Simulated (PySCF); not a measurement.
## Peak assignment

Bonds (- single, = double, # triple, : aromatic): C1-N2, N2-C3, C3-C4, C4-N5, N5-C6, N5-C7, C7=O8, C7-N2. C1 carries H9, H10, H11; C3 carries H12, H13; C4 carries H14, H15; C6 carries H16, H17, H18.

PySCF 2.14.0 with density-fitted response routines calculation with σ from GIAO-PBE0/pcSseg-1 and GFN2-xTB geometry; averaged over atoms made equivalent by symmetry, fast rotation or ring inversion, gas phase, one conformer, non-relativistic.

Referencing at the same level of theory: $^{13}$C and $^{1}$H against TMS.

Question: Assign these signals to the numbered atoms. $^{13}$C{$^{1}$H} NMR (computed): δ 161.6, 47.4, 32.4.

Answer: 
| δ (ppm) | atoms | environment | reason |
| --- | --- | --- | --- |
| 161.6 | C7 | urea carbonyl carbon | it is a carbonyl in resonance with an O or N lone pair, the region of acids, esters and amides |
| 47.4 | C3/C4 | sp3 CH2 bonded to N | deshielded by the electronegative neighbour |
| 32.4 | C1/C6 | methyl carbon bonded to N | the inductive effect lowers its shielding |

Question: Assign these signals to the numbered atoms. $^{1}$H NMR (400 MHz, computed): δ 3.26 (s, 4H), 2.89 (s, 6H).

Answer: 
```tsv
δ (ppm)	atoms	environment	reason
3.26	H12/H13/H14/H15	hydrogen on an sp3 CH2 bonded to N	its carbon carries N, hence the downfield position
2.89	H9/H10/H11/H16/H17/H18	hydrogen on a methyl carbon bonded to N	its carbon carries N, hence the downfield position
```

Shifts are as computed. Against solution values, carbons near 30 ppm lie about +3 ppm off and those near 130 ppm about +5 ppm. Of 1211 compounds with measured shifts, 218 miss one by over three times the rms of a fit or turn the order of signals round; such compounds aren't used in these exercises. No couplings were computed; multiplicities are counted from neighbouring protons, with m where these are inequivalent, close in shift, in a saturated or five-membered ring or joined by F or P, and br s for small geminal =CH2 splittings.

The PBE0/pcSseg-1 NMR shielding run behind this (18 atoms in its input) needed 21 s on one thread of Arm Neoverse V2, with a peak memory of 0.84 GiB. The host was shared with other jobs.
